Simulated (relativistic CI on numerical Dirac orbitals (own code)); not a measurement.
# One change at a time: Bk LXVI

Base calculation: Dirac-Coulomb-Breit CI, separate exchange-only KLI orbitals for each configuration, QED by a radiative potential, unscaled Slater integrals.

Configurations in the expansion (outside the closed core [Ar] 3d10): 4s2.4p2, 4s2.4p.4d, 4s.4p3, 4s2.4d2, 4p4, 4s2.4p.4f, 4s.4p2.4d, 4s2.4f2, 4s.4p2.4f, 4p2.4d2, 4s2.4d.4f, 4s.4p.4d2, 4p3.4d, 4p2.4f2, 4s.4p.4d.4f, 4p3.4f, 4s.4p.4f2, 4s2.4d.5s, 4p2.4d.4f, 4s2.4p.5s, 4s2.4f.5s, 4s2.4p.5p, 4s.4p.4d.5s, 4p3.5s, 4s2.4p.5d, 4s.4p2.5s, 4s.4p.4f.5s, 4s2.4p.5f, 4p2.4d.5s, 4s2.4p.5g, 4s.4p2.5p, 4s2.5s2, 4p2.4f.5s, 4s.4p2.5d, 4s.4p2.5f, 4s2.4p.6s. Levels of other configurations are missing.

Variants: (1) configuration mixing switched off; (2) only the first 3 configurations. Shifts of the energy above 4s2.4p2 3P_0, in eV, for the lowest level and the first level of each name with at least 55 % of one term (blank where a level changes its place among those of its configuration and J or its character, or is not in the variant):

| Level | Base | Δ(1) | Δ(2) |
| --- | --- | --- | --- |
| 4s2.4p2 3P_0 | 0.00 | 0.00 | 0.00 |
| 4s2.4p2 3P_1 | 410.60 | +0.16 | +0.16 |
| 4s2.4p2 1D_2 | 416.81 | +0.58 | +0.58 |
| 4s2.4p.4d 3F°_2 | 647.43 | -0.32 | -0.52 |
| 4s2.4p2 3P_2 | 832.34 | +1.79 | +1.79 |
| 4s2.4p2 1S_0 | 846.02 | +2.48 | +2.48 |
| 4s.4p3 3D°_3 | 990.46 | +2.33 | -0.28 |
| 4s.4p3 3P°_0 | 998.64 | +4.45 | +0.13 |
| 4s2.4p.4f 3G_3 | 999.34 | +0.38 |  |
| 4s.4p3 1D°_2 | 1012.79 | +6.82 | +0.89 |
| 4s2.4p.4d 3P°_0 | 1086.05 | -2.96 | +1.36 |
| 4s2.4p.4d 3F°_4 | 1149.97 | +0.47 | +0.47 |
| 4p4 3P_2 | 1174.32 | +9.98 |  |
| 4s2.4p.4d 3D°_3 | 1176.39 | -0.38 | +1.79 |

At this charge energies of transitions that change n are usually good to better than 1 %, and those within a shell (Δn = 0) to a few per cent.

Ionisation energy from the two ground configurations alone: base 4942.71 eV. The NIST ASD value (theoretical) is 4940 eV.

LS names give the leading component of a level, which can be under half, so a name can repeat, a term be missing and a line seem to break the LS rules.

Run times: 3 timed runs behind this needed 0.13 to 2.8 s of wall time each, on one thread (processor not recorded).
